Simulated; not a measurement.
Reactions of `N[SiH](F)S`.

Calculated with an electronic-structure code (gas phase, PBE0-D4/def2-TZVP geometries, no zero-point term in ΔE). CCSD(T)/CBS is the MP2 limit (def2-TZVPP, def2-QZVPP) plus CCSD(T) − MP2 in def2-TZVPP, frozen cores. This one scheme is used for every species, atoms too. No spin–orbit coupling; open shells (•) take unrestricted orbitals. Spin–orbit coupling would lower the free atoms: a little for F, S, Si. Each species was taken in one conformer, which may not be the lowest.

(1) Order these by ΔE at CCSD(T)/CBS, lowest first. (An estimate is asked.)
A. `N[SiH](F)S` + H₂O → `N[SiH](O)S` + H–F
B. `N[SiH](F)S` + SiH₄ → `N[SiH]([SiH3])S` + H–F
C. `N[SiH](F)S` → F• + 4 H• + N• + S• + Si•
D. `N[SiH](F)S` + `N[SiH](N)Cl` → `N[Si@H](F)N[Si@@H](N)Cl` + H₂S
E. `N[SiH](F)S` → H–F + `N[Si]S`
F. `N[SiH](F)S` → `N[Si]F` + H₂S
G. `N[SiH](F)S` + H₂O → `N[SiH](O)F` + H₂S
H. `N[SiH](F)S` + CH₃SH → `CS[SiH](F)S` + NH₃

Largest T1 diagnostic: 0.014, for `N[Si]S`.

## Answers

(1) G (-0.49 eV), D (-0.12 eV), H (+0.06 eV), A (+0.49 eV), B (+1.65 eV), F (+2.09 eV), E (+2.80 eV), C (+29.05 eV).

Wall-clock times of runs on species here: MP2/def2-QZVPP single point (6 runs), 13 to 30 s each. They ran on 2 to 4 threads of various AMD EPYC, Arm Neoverse and Intel Xeon processors (where recorded), plus one NVIDIA H100 GPU for one of the runs. Some shared hosts and GPUs; development build.
